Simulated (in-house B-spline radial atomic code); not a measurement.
How numerical settings move a run on No²⁺, [Rn] 5f14. Computed with an all-electron radial atomic-structure program (B-spline basis): Dirac-Kohn-Sham LDA VWN5, spherical fractional occupations, Fermi nucleus of rms radius 5.89892 fm.

Command:
```bash
python run_scf.py task.json out
```
Settings of the sound reference run:
```
Z                102
electrons        100
configuration    [Rn] 5f14
hamiltonian      dirac
method           lda,vwn
spin_polarised   False
nucleus          fermi
rms_radius       5.898924
mass_number      259
atomic_mass      259.101
speed_of_light   137.036
knot_spacing     0.22
spline_order     8
gauss_points     12
box_radius       22.22
max_iterations   70
damping          0.5
damped_steps     3
diis_vectors     10
tolerance        1e-08
start            Thomas-Fermi
```

Cost of the run: 1.8 s on 1 thread of Intel(R) Xeon(R) 6975P-C (shared host).

It converges in 10 iterations to -36741.313276 hartree, with 5f7/2 at -19.9659 eV. The other runs change the listed settings, some to values that make no sense; their results aren't properties of the atom or ion. Radii are in bohr (the nuclear one in fm), a minus after a letter asks for a j subshell, and «unchanged» means within 1e-8 hartree. The run stops when the residual is below 10 × tolerance × max(1, Z/10), or a noise floor if that is larger, and the energy moves by less than 1e-8 × √|E| hartree; so very loose and very tight tolerances often act alike.

| changed settings | outcome |
| --- | --- |
| first_knot = 0.00098 | converged in 10 iterations, energy -1.44e+00 hartree from the reference, 5f7/2 level +5.3e-04 eV |
| gauss_points = 4, max_iterations = 60, damped_steps = 30, diis_vectors = 4, start = bare nucleus | converged in 22 iterations, energy +1.68e-04 hartree from the reference, 5f7/2 level -1.3e-04 eV |
| start = bare nucleus | converged in 13 iterations, energy unchanged, 5f7/2 level -7.9e-06 eV |
| diis_vectors = 0 | converged in 26 iterations, energy unchanged, 5f7/2 level -1.5e-04 eV |
| first_knot = 0.0098, max_iterations = 50, damped_steps = 0 | converged in 9 iterations, energy +5.16e+01 hartree from the reference, 5f7/2 level -6.5e-02 eV |
| electrons = 101, configuration = [Rn] 5f14 7p-1, max_iterations = 100 | converged in 11 iterations to -36741.6573 hartree, a different physical problem |
| diis_vectors = 4 | converged in 10 iterations, energy unchanged, 5f7/2 level +9.1e-06 eV |
| first_knot = 9.8e-07 | converged in 10 iterations, energy +5.42e-06 hartree from the reference, 5f7/2 level -9.8e-07 eV |
| first_knot = 9.8e-06 | converged in 10 iterations, energy +4.48e-06 hartree from the reference, 5f7/2 level -1.2e-06 eV |
| diis_vectors = 20 | converged in 10 iterations, energy unchanged |
| spline_order = 10, gauss_points = 4, max_iterations = 60, diis_vectors = 4 | converged in 10 iterations, energy +4.46e-03 hartree from the reference, 5f7/2 level -2.1e-06 eV |
| method = hf, speed_of_light = 91.82782 | converged in 12 iterations to -36262.3512 hartree, a different physical problem |
| first_knot = 9.8e-05 | converged in 10 iterations, energy -1.14e-04 hartree from the reference |
| diis_vectors = 1 | not converged after 70 iterations, last residual 7.4e+00, last energy +2.00e+03 hartree from the reference |

Task: What happens with max_iterations = 8, damped_steps = 8?

Result: Not converged after 8 iterations, last residual 7.1e-03, last energy +2.05e-03 hartree from the reference.

Task: What happens with first_knot = 0.0294?

Result: Converged in 10 iterations, energy +4.76e+02 hartree from the reference, 5f7/2 level -7.3e-01 eV.

Task: What happens with first_knot = 0.0098?

Result: Converged in 10 iterations, energy +5.16e+01 hartree from the reference, 5f7/2 level -6.4e-02 eV.

Task: What happens with electrons = 101, configuration = [Xe] 4f14 5d10 5f14 6s2 6p7, max_iterations = 60?

Result: Stopped with error: shell 6p holds at most 6 electrons.
